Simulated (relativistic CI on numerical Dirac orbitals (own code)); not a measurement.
Line list: Electric-dipole lines, Rf XXXIV

These numbers are calculated, not measured: Dirac-Coulomb-Breit CI, orbitals from a KLI potential per configuration, model QED (radiative potential, 1s self-energy scaled to tabulated hydrogen-like ionisation energies), unscaled Slater integrals (own radial code, finite nucleus).

CI space (outside the closed core [Kr] 4d10 4f14): 5s2.5p6.5d3, 5s2.5p6.5d2.5f, 5s2.5p5.5d4, 5s2.5p6.5d2.5g, 5s2.5p6.5d2.6s, 5s.5p6.5d4, 5s2.5p6.5d.5f.6s, 5s2.5p6.5d2.6p, 5s.5p6.5d3.5f, 5s2.5p6.5d.6s.6p, 5s2.5p6.5d.5f2, 5s2.5p6.5f3, 5s2.5p6.5f2.5g, 5s2.5p6.5f2.6s, 5s2.5p6.5f2.6p, 5s2.5p6.5d.5g2, 5s2.5p6.5f.5g2, 5s2.5p6.5g3, 5s2.5p6.5g2.6s, 5s2.5p6.5g2.6p, 5s2.5p6.5d.6s2, 5s2.5p6.5f.6s2, 5s2.5p6.5g.6s2, 5s2.5p6.6s2.6p, 5p6.5d5, 5p5.5d6, 5s2.5p6.5d.5f.6p, 5s2.5p6.5f.5g.6p, 5s2.5p6.5f.6s.6p, 5s2.5p6.5f.6p2. Double excitations out of closed p, d and f shells are left out; levels of such configurations are missing from the list, as are those of other unlisted configurations, and high levels can miss mixing partners. These lack a partner that the ground configuration has and come out too high: 5s.5p6.5d3.5f.

```
λ vac (Å)                     Lower                          Upper   A (s⁻¹)  log gf  S velocity/length
   55.368    5s2.5p6.5d3 4F_5/2 [2]   5s2.5p6.5d2.5f 2F°_7/2 [180]  5.21e+11    0.28               0.72
   55.716    5s2.5p6.5d3 4P_3/2 [3]   5s2.5p6.5d2.5f 2D°_3/2 [181]  8.31e+11    0.19               0.76
   55.837    5s2.5p6.5d3 2G_7/2 [5]   5s2.5p6.5d2.5f 2H°_9/2 [184]  2.81e+12    1.12               0.75
   55.870    5s2.5p6.5d3 4F_3/2 [1]   5s2.5p6.5d2.5f 2F°_5/2 [121]  5.09e+12    1.15               0.74
   55.874    5s2.5p6.5d3 2H_9/2 [6]   5s2.5p6.5d2.5f 2H°_9/2 [184]  5.64e+11    0.42               0.71
   56.010    5s2.5p6.5d3 4F_5/2 [2]   5s2.5p6.5d2.5f 2F°_7/2 [176]  1.44e+12    0.73               0.73
   56.144    5s2.5p6.5d3 2H_9/2 [6]  5s2.5p6.5d2.5f 2I°_11/2 [182]  5.07e+12    1.46               0.74
   56.181    5s2.5p6.5d3 4F_5/2 [2]   5s2.5p6.5d2.5f 4G°_5/2 [174]  1.78e+12    0.70               0.75
   56.340    5s2.5p6.5d3 4F_5/2 [2]      5s2.5p5.5d4 2F°_7/2 [172]  3.68e+11    0.15               0.74
   56.425    5s2.5p6.5d3 4P_1/2 [4]   5s2.5p6.5d2.5f 2P°_1/2 [179]  3.34e+12    0.50               0.77
   56.440    5s2.5p6.5d3 4F_5/2 [2]   5s2.5p6.5d2.5f 2G°_7/2 [170]  4.95e+11    0.28               0.74
   56.576    5s2.5p6.5d3 4P_3/2 [3]   5s2.5p6.5d2.5f 4G°_5/2 [174]  1.67e+12    0.68               0.73
   56.653    5s2.5p6.5d3 4P_3/2 [3]   5s2.5p6.5d2.5f 4F°_3/2 [173]  2.12e+12    0.61               0.77
   56.676    5s2.5p6.5d3 4F_3/2 [1]   5s2.5p6.5d2.5f 2D°_3/2 [114]  3.43e+12    0.82               0.79
   56.844    5s2.5p6.5d3 2G_7/2 [5]   5s2.5p6.5d2.5f 2F°_7/2 [176]  1.09e+12    0.63               0.75
   56.848    5s2.5p6.5d3 2D_5/2 [7]   5s2.5p6.5d2.5f 2F°_7/2 [190]  1.26e+12    0.69               0.79
   56.944    5s2.5p6.5d3 2G_7/2 [5]   5s2.5p6.5d2.5f 2H°_9/2 [175]  1.35e+12    0.82               0.73
   57.500    5s2.5p6.5d3 2D_5/2 [7]   5s2.5p6.5d2.5f 2P°_3/2 [185]  2.13e+12    0.63               0.83
   57.657    5s2.5p6.5d3 2D_5/2 [7]   5s2.5p6.5d2.5f 2F°_5/2 [183]  1.92e+12    0.76               0.74
   57.709    5s2.5p6.5d3 4F_7/2 [8]   5s2.5p6.5d2.5f 4G°_9/2 [200]  2.19e+12    1.04               0.73
   57.899    5s2.5p6.5d3 4F_7/2 [8]   5s2.5p6.5d2.5f 2F°_7/2 [199]  1.08e+12    0.64               0.74
   57.920    5s2.5p6.5d3 2D_5/2 [7]   5s2.5p6.5d2.5f 2F°_7/2 [180]  8.85e+11    0.55               0.76
   58.156    5s2.5p6.5d3 4F_9/2 [9]   5s2.5p6.5d2.5f 4G°_9/2 [200]  1.63e+12    0.92               0.73
   58.623    5s2.5p6.5d3 2D_5/2 [7]   5s2.5p6.5d2.5f 2F°_7/2 [176]  6.70e+11    0.44               0.79
   59.096    5s2.5p6.5d3 4F_5/2 [2]   5s2.5p6.5d2.5f 2G°_7/2 [147]  7.98e+11    0.52               0.74
   59.200    5s2.5p6.5d3 4F_5/2 [2]   5s2.5p6.5d2.5f 4D°_3/2 [145]  8.19e+11    0.24               0.76
   59.895    5s2.5p6.5d3 2H_9/2 [6]   5s2.5p6.5d2.5f 2G°_9/2 [151]  1.44e+12    0.89               0.74
   62.263   5s2.5p6.5d3 4P_5/2 [12]   5s2.5p6.5d2.5f 2F°_7/2 [190]  6.70e+11    0.49               0.79
   62.464    5s2.5p6.5d3 4F_9/2 [9]   5s2.5p6.5d2.5f 2H°_9/2 [184]  4.59e+11    0.43               0.79
   63.852    5s2.5p6.5d3 4F_9/2 [9]   5s2.5p6.5d2.5f 2H°_9/2 [175]  4.76e+11    0.46               0.71
   64.365    5s2.5p6.5d3 4F_9/2 [9]  5s2.5p6.5d2.5f 2H°_11/2 [168]  6.61e+11    0.69               0.74
   64.874    5s2.5p6.5d3 4F_5/2 [2]   5s2.5p6.5d2.5f 4D°_5/2 [101]  3.91e+11    0.17               0.73
   65.196    5s2.5p6.5d3 4F_7/2 [8]   5s2.5p6.5d2.5f 4D°_5/2 [157]  7.35e+11    0.45               0.72
   65.379  5s2.5p6.5d3 2H_11/2 [13]  5s2.5p6.5d2.5f 2H°_11/2 [168]  1.09e+12    0.92               0.70
   65.719    5s2.5p6.5d3 4F_5/2 [2]    5s2.5p6.5d2.5f 2F°_7/2 [94]  2.88e+11    0.17               0.75
   66.104    5s2.5p6.5d3 4F_9/2 [9]   5s2.5p6.5d2.5f 4D°_7/2 [156]  9.60e+11    0.70               0.69
   66.217  5s2.5p6.5d3 2H_11/2 [13]      5s2.5p5.5d4 2G°_9/2 [162]  1.01e+12    0.82               0.66
   66.358  5s2.5p6.5d3 2H_11/2 [13]  5s2.5p6.5d2.5f 2K°_13/2 [161]  3.72e+11    0.54               0.71
   66.869    5s2.5p6.5d3 2G_7/2 [5]    5s2.5p6.5d2.5f 2F°_7/2 [94]  3.76e+11    0.30               0.69
   66.922    5s2.5p6.5d3 2H_9/2 [6]    5s2.5p6.5d2.5f 2F°_7/2 [94]  5.00e+11    0.43               0.66
   68.045    5s2.5p6.5d3 2H_9/2 [6]   5s2.5p6.5d2.5f 4I°_11/2 [87]  2.49e+11    0.32               0.69
   68.461    5s2.5p6.5d3 2G_7/2 [5]       5s2.5p5.5d4 2F°_5/2 [86]  4.90e+11    0.31               0.58
   68.587    5s2.5p6.5d3 2H_9/2 [6]       5s2.5p5.5d4 2F°_7/2 [84]  5.13e+11    0.46               0.57
   70.170    5s2.5p6.5d3 4F_3/2 [1]       5s2.5p5.5d4 2D°_3/2 [35]  4.29e+11    0.10               0.49
   70.171    5s2.5p6.5d3 2H_9/2 [6]       5s2.5p5.5d4 2H°_9/2 [79]  3.07e+11    0.36               0.57
```

Terms are leading LS components. Brackets give the number of a level in order of energy, since labels repeat. The list gives strong lines, with weight on those to low levels, among the lowest 200 of 2447 levels, so that lines to higher ones, which can be the strongest, are missing. Levels whose partners in the same complex of configurations lie outside the list can be far off, and so can their lines. Rates are taken at the computed energies, electric ones in the length gauge. A velocity-to-length ratio far from 1 marks an uncertain rate.

At this charge energies of transitions that change n are usually good to better than 1 %, and those within a shell (Δn = 0) to a few per cent. Terms inside the open d or f shell come out 10 to 20 % too wide with unscaled integrals.

LS names give the leading component of a level, which can be under half, so a name can repeat, a term be missing and a line seem to break the LS rules.

The calculation behind this took 2.6 s on one thread of Arm Neoverse V2. The host was shared with other jobs, which can slow a run.
